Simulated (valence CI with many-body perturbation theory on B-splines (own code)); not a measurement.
# Cf⁵⁹⁺ in three bases

Computed by valence CI with perturbative core correlation (CI+MBPT): three valence electrons over a frozen Dirac-Fock core [Kr], radial functions for each j: 7 s, 7 p, 8 d, 6 f, 4 g, 1 h, with the one-electron correlation potential Σ1, the two-electron term Σ2, the three-electron term Σ3, Breit, model QED; selected CI, second order for the rest, scaled by the run's own slope (own B-spline code, finite nucleus).

The last digits are not significant, and no measured levels were compared; by estimate large intervals hold to a few tenths of a per cent, small ones and those within an open d or f shell to about a per cent. The list stops below the first excitations out of the core. Only levels of the ground parity were solved; by the run's estimate the other parity begins above the list, which can be wrong where configurations are misplaced.

The reference run has the lowest level (4d3/2^3) J=3/2 and an ionisation energy of 3829.68 eV. Its largest variational space holds 4830 state functions.

Levels are named by their leading jj configuration (3d3/2^4 stands for four electrons in 3d with j = 3/2), which in mixed levels can hold well under half, so a name can repeat and another be missing. Letters in brackets count levels of one name in rising energy.

Changed runs:
A. basis 6 s, 6 p, 5 d, 5 f, 1 g
B. basis 5 s, 5 p, 4 d, 4 f

Excitation energies of the reference run in cm⁻¹, and shifts in cm⁻¹:

```csv
Level,Reference,A,B
(4d3/2^2 4d5/2) J=5/2 [a],616622,-200,-578
(4d3/2^2 4d5/2) J=3/2,641840,-162,-232
(4d3/2^2 4d5/2) J=9/2,665585,+7.4,+201
(4d3/2^2 4d5/2) J=7/2,667861,-22,+98
(4d3/2^2 4d5/2) J=1/2,668472,-84,+109
(4d3/2^2 4d5/2) J=5/2 [b],781590,+115,+797
(4d3/2 4d5/2^2) J=7/2 [a],1273880,-208,-560
(4d3/2 4d5/2^2) J=9/2,1299740,-132,-237
(4d3/2 4d5/2^2) J=3/2 [a],1319000,-112,-187
(4d3/2 4d5/2^2) J=1/2,1333740,-54,+219
(4d3/2 4d5/2^2) J=5/2 [a],1334490,-132,-82
(4d3/2 4d5/2^2) J=11/2,1343880,+14,+383
Ionisation energy (eV),3829.68,-0.05,-0.13
```

Time and hardware: 3 timed runs behind this took 32 to 38 s of wall time each, on one thread of Arm Neoverse V1. The hosts were shared with other jobs, which can slow a run.
